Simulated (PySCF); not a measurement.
Ge(OH)3(NH2) (GeH₅NO₃), SMILES [NH2][Ge]([OH])([OH])[OH]. Atoms are numbered in the order given.

```xyz
10

N      1.5226    -0.6590    -0.7314
Ge     0.0094     0.0010    -0.0081
O      0.1136     1.5860     0.7646
O     -1.1097     0.0870    -1.3671
O     -0.5683    -1.0196     1.3156
H      1.6514    -0.4289    -1.7129
H      2.3810    -0.4933    -0.2147
H     -0.1383     1.5346     1.6949
H     -1.8349     0.7002    -1.2014
H     -0.5021    -1.9590     1.1079
```
Charge 0, spin multiplicity 1.

Geometry optimised at ωB97X-D3(BJ)/def2-SVP. The structure was generated by enumeration, and PubChem lists no compound with its InChIKey, so it may never have been made. One conformer was computed; it need not be the lowest.

Method: CAM-B3LYP/def2-TZVP (PySCF).

ESP charges are fitted to the potential on shells at 1.4 to 2.0 van der Waals radii. Atomic charges (e):

```csv
atom,Löwdin,IAO,ESP fit,meta-Löwdin
N1,-0.33,-0.84,-1.06,-0.72
Ge2,0.18,…,1.23,1.45
O3,-0.23,…,-0.78,-0.75
O4,-0.22,…,-0.72,-0.75
O5,-0.23,…,-0.80,-0.76
H6,0.16,…,0.41,0.25
H7,0.16,…,0.39,0.24
H8,0.17,0.37,0.46,0.35
H9,0.17,0.37,0.41,0.35
H10,0.17,0.37,0.45,0.35
```

Q: What belongs in the gaps? (Estimate from the structure and the level; the computed values follow.)

A: 
- Ge2, IAO: 1.54
- O3, IAO: -0.79
- O4, IAO: -0.78
- O5, IAO: -0.79
- H6, IAO: 0.28
- H7, IAO: 0.27
